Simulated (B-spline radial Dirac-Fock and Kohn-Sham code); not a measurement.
These are calculated numbers from a radial atomic solver; the model is relaxed Dirac-Fock hole states (ΔSCF) with Breit and QED corrections and a finite nucleus. Correlation and solid-state effects are left out.

**Question.** Identify the element and charge state from the binding energies below (tabulated ground configuration; the least bound level is included).

```tsv
level	binding energy (eV)
2p1/2	12836.3
3p1/2	3239.4
3p3/2	2904.7
4s	1089.3
4d3/2	717.2
4d5/2	701.9
4f	469.6
```

**Answer.** Os¹⁸⁺: Z = 76 with 58 electrons, [Kr] 4d10 4f12.

**Question.** An atom or ion in its tabulated ground configuration has these computed binding energies (the last is its least bound level). Which is it?

```
level  binding energy (eV)
    K               5336.0
   L1               1130.6
 L2,3               1090.9
```

**Answer.** Sc¹⁶⁺: Z = 21 with 5 electrons, [He] 2s2 2p1. The hydrogen-like estimate √(E/Ry) = 19.8 for the K level lies 1.2 below Z; the outermost level, at 1090.9 eV, fixes the charge.

**Question.** Identify the element and charge state from the binding energies below (tabulated ground configuration; the least bound level is included).

```tsv
level	binding energy (eV)
1s	146189.3
3s	8112.8
3p1/2	7675.6
3p3/2	6227.7
4f5/2	1266.1
5p3/2	881.5
5d	733.0
```

**Answer.** Md²⁵⁺: Z = 101 with 76 electrons, [Xe] 4f14 5d8. The hydrogen-like estimate √(E/Ry) = 103.7 for the K level lies 2.7 above Z (screening lowers it, relativity raises it); the outermost level, at 733.0 eV, fixes the charge.

**Question.** Identify the element and charge state from the binding energies below (tabulated ground configuration; the least bound level is included).

```tsv
level	binding energy (eV)
1s	69797.8
2s	12379.9
3p1/2	2846.2
4s	864.5
4p1/2	760.1
5s	305.1
4f	290.7
```

**Answer.** W¹³⁺: Z = 74 with 61 electrons, [Kr] 4d10 4f13 5s2. The hydrogen-like estimate √(E/Ry) = 71.6 for the K level lies 2.4 below Z (screening lowers it, relativity raises it); the outermost level, at 290.7 eV, fixes the charge.

**Question.** Identify the element and charge state from the binding energies below (tabulated ground configuration; the least bound level is included).

```csv
level,binding energy (eV)
1s,17803.1
2s,3742.4
2p,3521.9
```

**Answer.** Sr²⁹⁺: Z = 38 with 9 electrons, [He] 2s2 2p5. The hydrogen-like estimate √(E/Ry) = 36.2 for the K level lies 1.8 below Z; the outermost level, at 3521.9 eV, fixes the charge.
